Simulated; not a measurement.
Ionisation ladder of radon, from Rn to Rn4+. Each ion is in the ground configuration listed by NIST, and IE = E(next ion) - E(this ion). Calculated with a radial shooting solver on a logarithmic mesh with Libxc functionals: Dirac Kohn-Sham, LDA (Slater exchange, Perdew-Wang correlation), spin-unpolarised, spherical densities, point nucleus; open shells fill j = l - 1/2 first.

species,configuration,E (hartree),"IE, Delta-SCF (eV)",-e(HOMO) (eV),HOMO,"IE, NIST (eV)",kind,error (eV)
Rn,[Rn],-23609.0203,10.871,6.954,6p3/2,10.749,exp.,+0.122
Rn+,[Hg] 6p5,-23608.6208,19.274,14.940,6p3/2,19.0,theory,+0.284
Rn2+,[Hg] 6p4,-23607.9125,28.380,23.723,6p3/2,29,semi-emp.,-1.020
Rn3+,[Hg] 6p3,-23606.8696,38.051,33.131,6p3/2,37,theory,+1.151
Rn4+,[Hg] 6p2,-23605.4712,53.985,48.346,6p1/2,53,theory,+1.085

Reference values: NIST Atomic Spectra Database (exp. = measured, semi-emp. = semi-empirical, theory = theoretical value adopted there). Errors are taken from the NIST values before rounding. The ionisation energy per charge of the ion left behind rises most, in proportion, at Rn4+ ([Hg] 6p2), from 9.513 to 10.797 eV. Spin polarisation and multiplet splitting are left out, so open shells lie too high by an amount that depends on their filling.

Beside tabulated values, note that spin-unpolarised runs miss the spin-polarisation part of the exchange energy of open shells.

Run times: 6 timed runs behind this needed 0.24 to 5.1 s of wall time each (median 0.24 s), on one thread (processor not recorded).
